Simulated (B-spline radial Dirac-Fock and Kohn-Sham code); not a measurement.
**No⁸⁺: scattering cross sections and density moments**

System: the No⁸⁺ ion, configuration [Rn] 5f8.

The computed values come from a radial finite-basis atomic code: Dirac-Fock orbitals of the configuration average with a finite nucleus.

| Property | Result |
| --- | --- |
| Sum of ⟨r⟩ | 41.12 bohr |
| Sum of ⟨r²⟩ | 34.00 bohr² |
| Sum of ⟨1/r⟩ | 952.54 per bohr |
| Langevin diamagnetic susceptibility | -26.9 × 10⁻⁶ cm³/mol |
| Lamb shielding (α²/3)Σ⟨1/r⟩ | 16910 ppm |

Coherent scattering is the Thomson cross section weighted by f₀², without anomalous dispersion; incoherent scattering is Klein-Nishina weighted by S. The Lamb formula is the non-relativistic shielding expression. Electron correlation is left out.

```
hν (keV)  coherent (b)  incoherent (b)  incoherent per electron (b)
       1          5778          0.5062                      0.00539
       2          5504           1.803                       0.0192
       5          4247           6.877                       0.0732
      10          2679           14.04                        0.149
 17.4793          1572           21.60                        0.230
      20          1352           23.51                        0.250
      30         808.1           28.81                        0.307
    1000         2.039           19.55                        0.208
```

Incoherent scattering overtakes coherent scattering between 30 and 1000 keV.
